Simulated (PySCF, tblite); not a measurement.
Isomers of C4H12O2Si2. Computed values, GFN2-xTB/tblite, gas phase, harmonic and unscaled. Errors from tens to a few hundred cm⁻¹ against measured bands are possible. Modes of hydrogen on silicon can be 10 to 20 % off. One conformer each.

Electronic energies: PBE0/pcSseg-1 single points on the GFN2-xTB geometries (PySCF, gas phase).

```tsv
SMILES	electronic energy, lowest = 0 (kJ/mol)
CC(C)C(=O)O[SiH2][SiH3]	83.4
C=C[Si@H](OC)[SiH2]OC	171.5
[SiH3]O[C@H]1COCC[SiH2]1	200.2
C=CO[Si@](O)([SiH3])CC	52.5
CCC(=O)CO[SiH2][SiH3]	168.4
COC[SiH2][SiH2]C(C)=O	289.7
[SiH3]C[SiH]1OCCCO1	0.0
```

Question: How do GFN2-xTB zero-point energies change the relative energies?

Answer: 
```json
{"SMILES": "[SiH3]C[SiH]1OCCCO1", "ZPE (kJ/mol)": "397.4", "of it from modes above 1550 cm⁻¹": "194.5", "electronic (kJ/mol)": "0.0", "with ZPE, lowest = 0 (kJ/mol)": "0.0", "lowest mode (cm⁻¹)": "34", "rings": "1"}
{"SMILES": "C=CO[Si@](O)([SiH3])CC", "ZPE (kJ/mol)": "391.1", "of it from modes above 1550 cm⁻¹": "217.2", "electronic (kJ/mol)": "52.5", "with ZPE, lowest = 0 (kJ/mol)": "46.3", "lowest mode (cm⁻¹)": "21", "rings": "0"}
{"SMILES": "CC(C)C(=O)O[SiH2][SiH3]", "ZPE (kJ/mol)": "387.2", "of it from modes above 1550 cm⁻¹": "203.3", "electronic (kJ/mol)": "83.4", "with ZPE, lowest = 0 (kJ/mol)": "73.2", "lowest mode (cm⁻¹)": "20", "rings": "0"}
{"SMILES": "CCC(=O)CO[SiH2][SiH3]", "ZPE (kJ/mol)": "383.0", "of it from modes above 1550 cm⁻¹": "200.7", "electronic (kJ/mol)": "168.4", "with ZPE, lowest = 0 (kJ/mol)": "154.0", "lowest mode (cm⁻¹)": "29", "rings": "0"}
{"SMILES": "C=C[Si@H](OC)[SiH2]OC", "ZPE (kJ/mol)": "390.3", "of it from modes above 1550 cm⁻¹": "208.7", "electronic (kJ/mol)": "171.5", "with ZPE, lowest = 0 (kJ/mol)": "164.4", "lowest mode (cm⁻¹)": "27", "rings": "0"}
{"SMILES": "[SiH3]O[C@H]1COCC[SiH2]1", "ZPE (kJ/mol)": "390.5", "of it from modes above 1550 cm⁻¹": "190.1", "electronic (kJ/mol)": "200.2", "with ZPE, lowest = 0 (kJ/mol)": "193.3", "lowest mode (cm⁻¹)": "13", "rings": "1"}
{"SMILES": "COC[SiH2][SiH2]C(C)=O", "ZPE (kJ/mol)": "383.8", "of it from modes above 1550 cm⁻¹": "204.5", "electronic (kJ/mol)": "289.7", "with ZPE, lowest = 0 (kJ/mol)": "276.1", "lowest mode (cm⁻¹)": "4", "rings": "0"}
```

The zero-point energies span 14.4 kJ/mol, from `CCC(=O)CO[SiH2][SiH3]` to `[SiH3]C[SiH]1OCCCO1`. The order is unchanged.

Question: And how do the electronic energies of GFN2-xTB itself compare?

Answer: `[SiH3]C[SiH]1OCCCO1` 0.0; `C=CO[Si@](O)([SiH3])CC` 115.7; `CC(C)C(=O)O[SiH2][SiH3]` 76.0; `CCC(=O)CO[SiH2][SiH3]` 166.1; `C=C[Si@H](OC)[SiH2]OC` 148.0; `[SiH3]O[C@H]1COCC[SiH2]1` 128.2; `COC[SiH2][SiH2]C(C)=O` 389.1 kJ/mol, lowest = 0. Against the energies above, taken from the same isomer `[SiH3]C[SiH]1OCCCO1`, the largest difference is 99.4 kJ/mol.

Question: What do entropy and thermal enthalpy add at 298.15 K and 1 bar (rigid rotor, harmonic oscillator, one conformer each)?

Answer: 
```json
{"SMILES": "[SiH3]C[SiH]1OCCCO1", "point group": "C1", "symmetry number": "1", "S (J/(mol K))": "436.6", "H − H(0) (kJ/mol)": "30.98", "ZPE + H − H(0) − TS (kJ/mol)": "298.2"}
{"SMILES": "CCC(=O)CO[SiH2][SiH3]", "point group": "C1", "symmetry number": "1", "S (J/(mol K))": "471.2", "H − H(0) (kJ/mol)": "35.02", "ZPE + H − H(0) − TS (kJ/mol)": "277.5"}
{"SMILES": "C=C[Si@H](OC)[SiH2]OC", "point group": "C1", "symmetry number": "1", "S (J/(mol K))": "493.1", "H − H(0) (kJ/mol)": "37.70", "ZPE + H − H(0) − TS (kJ/mol)": "280.9"}
```

Not tabulated: `C=CO[Si@](O)([SiH3])CC` (lowest mode only 21 cm⁻¹); `CC(C)C(=O)O[SiH2][SiH3]` (lowest mode only 20 cm⁻¹); `[SiH3]O[C@H]1COCC[SiH2]1` (lowest mode only 13 cm⁻¹); `COC[SiH2][SiH2]C(C)=O` (lowest mode only 4 cm⁻¹).

Wall-clock times with 20 atoms in the input: PBE0/pcSseg-1 NMR shielding in PySCF (7 runs), 49 s to 2 min each. They ran on one thread of various Arm Neoverse and Intel Xeon processors. The hosts were shared with other jobs, which can slow a run.
